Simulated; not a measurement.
The bohrium ion Bh+, configuration [Rn] 5f13 6d5 7s1 7p1 (not the ground configuration).

All-electron calculation, Dirac Kohn-Sham, BLYP, spin-unpolarised, spherical densities, finite nucleus; open shells fill j = l - 1/2 first; Fermi nuclear charge, rms radius 5.97 fm (estimated from 0.836 A^(1/3) + 0.57 fm). Program: a radial shooting solver on a logarithmic mesh with Libxc functionals.

Energy parts (hartree):
total: -41792.7133
kinetic: 56867.0961
electron-nucleus: -113097.1686
Hartree: 15078.8927
exchange-correlation: -641.5335

Orbitals (lengths in bohr, moments of r in powers of bohr; <r^-3> diverges for s and p1/2; r(90%) holds 90 % of the orbital's charge):
orbital  occ.  eigenvalue (hartree)       <r^4>      <r>  <r^-3>  r(90%)  small-component weight
1s1/2       2             -6220.762   8.337e-08  0.01070       -  0.0202                1.83e-01
2s1/2       2             -1236.724  0.00001033  0.04394       -  0.0706                4.47e-02
2p1/2       2             -1202.218   5.526e-06  0.03454       -  0.0600                4.52e-02
2p3/2       4             -893.8167  0.00001445  0.04705   62100  0.0767                3.52e-02
3s1/2       2             -327.2482   0.0003693   0.1157       -   0.172                1.56e-02
3p1/2       2             -310.6456   0.0003014   0.1074       -   0.164                1.57e-02
3p3/2       4             -236.8725   0.0006032   0.1297   16500   0.195                1.27e-02
3d3/2       4             -210.8155   0.0003668   0.1108    2980   0.173                1.26e-02
3d5/2       6             -197.4992   0.0004401   0.1171    2063   0.181                1.20e-02
4s1/2       2             -91.21620    0.007021   0.2487       -   0.357                6.01e-03
4p1/2       2             -83.23687    0.006841   0.2446       -   0.355                5.92e-03
4p3/2       4             -62.61279     0.01250   0.2860    4727   0.412                4.79e-03
4d3/2       4             -50.12496     0.01207   0.2780   827.5   0.411                4.56e-03
4d5/2       6             -46.63784     0.01403   0.2894   553.5   0.426                4.32e-03
4f5/2       6             -30.20465     0.01203   0.2695   148.1   0.412                3.97e-03
4f7/2       8             -29.19927     0.01290   0.2749   135.3   0.419                3.87e-03
5s1/2       2             -22.81492      0.1063   0.4970       -   0.700                2.20e-03
5p1/2       2             -19.35232      0.1184   0.5075       -   0.720                2.10e-03
5p3/2       4             -13.66544      0.2174   0.5910    1296   0.838                1.64e-03
5d3/2       4              -8.60541      0.3044   0.6327   201.0   0.914                1.41e-03
5d5/2       6              -7.77822      0.3589   0.6591   131.6   0.952                1.32e-03
6s1/2       2              -4.06497       2.110    1.046       -    1.48                6.03e-04
6p1/2       2              -2.90450       3.003    1.132       -    1.62                5.13e-04
5f5/2       6              -1.96002       1.045   0.8087   23.73    1.24                8.78e-04
6p3/2       4              -1.84343       6.667    1.375   224.7    1.97                3.49e-04
5f7/2       7              -1.80519       1.168   0.8293   21.20    1.27                8.40e-04
6d3/2       4              -0.57974       29.91    1.898   19.36    2.87                1.79e-04
7s1/2       1              -0.57868       92.27    2.646       -    3.82                9.21e-05
6d5/2       1              -0.50374       40.21    2.034   11.70    3.10                1.55e-04
7p1/2       1              -0.35462       215.3    3.226       -    4.74                5.95e-05
7p3/2       0              -0.25701       500.2    4.002   20.26    5.85                3.82e-05

The highest occupied level is 7p1/2 at -9.650 eV. The density falls to 0.001 e/bohr^3 at r = 4.51 bohr. Summed over all electrons, <r^2> = 75.78 bohr^2, which gives a Langevin (diamagnetic) susceptibility term of -60 x 10^-6 cm^3/mol.

Timing: the run behind this took 0.27 s on one thread (processor not recorded).
